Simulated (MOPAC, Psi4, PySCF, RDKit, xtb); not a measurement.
Two geometries of CH5ClSi, SMILES C(Cl)[SiH3], relaxed at B3LYP-D3(BJ)/def2-SVP with one dihedral held; other torsions can differ between them too.

Structure A

```
8

Si     0.9501    -0.0544    -0.0261
C     -0.9505    -0.1236    -0.0464
Cl    -1.5690    -0.0574    -1.7479
H      1.4260     0.9186    -1.0450
H      1.4131     0.3395     1.3377
H      1.4941    -1.4014    -0.3578
H     -1.3299    -1.0477     0.4130
H     -1.3918     0.7282     0.4912
```

Structure B

```
8

Si     0.9495    -0.0684    -0.0152
C     -0.9475    -0.1235    -0.0184
Cl    -1.5445    -0.6351    -1.6514
H      1.4182     0.9054    -1.0381
H      1.4195     0.3607     1.3365
H      1.4842    -1.4231    -0.3207
H     -1.3374    -0.8419     0.7173
H     -1.3856     0.8611     0.2009
```

Q: Which is lower in energy at the level DF-MP2 (frozen core)/cc-pVTZ // B3LYP-D3(BJ)/def2-SVP run with Psi4, and by how much?

A: B is lower, by 2.66 kJ/mol (dihedral H4–Si1–C2–Cl3: 40° in A, 60° in B).

E(B) − E(A) in kJ/mol at the other levels, on the same two geometries: MMFF94 // B3LYP-D3(BJ)/def2-SVP (RDKit) -2.39; PBE0/def2-TZVP // B3LYP-D3(BJ)/def2-SVP (Psi4) -2.39; PBE0-D3(BJ)/def2-TZVP // B3LYP-D3(BJ)/def2-SVP (Psi4) -2.42; PBE/def2-TZVP // B3LYP-D3(BJ)/def2-SVP (Psi4) -2.32; PBE-D3(BJ)/def2-TZVP // B3LYP-D3(BJ)/def2-SVP (Psi4) -2.35; HF/cc-pVTZ // B3LYP-D3(BJ)/def2-SVP (Psi4) -2.57; UFF // B3LYP-D3(BJ)/def2-SVP (RDKit) -1.96; PM7, restricted, heats of formation // B3LYP-D3(BJ)/def2-SVP (MOPAC) -1.88; PM3, restricted, heats of formation // B3LYP-D3(BJ)/def2-SVP (MOPAC) -1.15; GFN1-xTB // B3LYP-D3(BJ)/def2-SVP (xtb) -2.45; restricted B3LYP/6-31G*, spherical d // B3LYP-D3(BJ)/def2-SVP (PySCF) -2.25; restricted Hartree-Fock/3-21G // B3LYP-D3(BJ)/def2-SVP (PySCF) -2.34; restricted BP86/6-31G*, spherical d // B3LYP-D3(BJ)/def2-SVP (PySCF) -2.26; restricted MP2 (frozen core)/3-21G // B3LYP-D3(BJ)/def2-SVP (PySCF) -2.36.

MMFF94 has few fitted parameters for silicon.
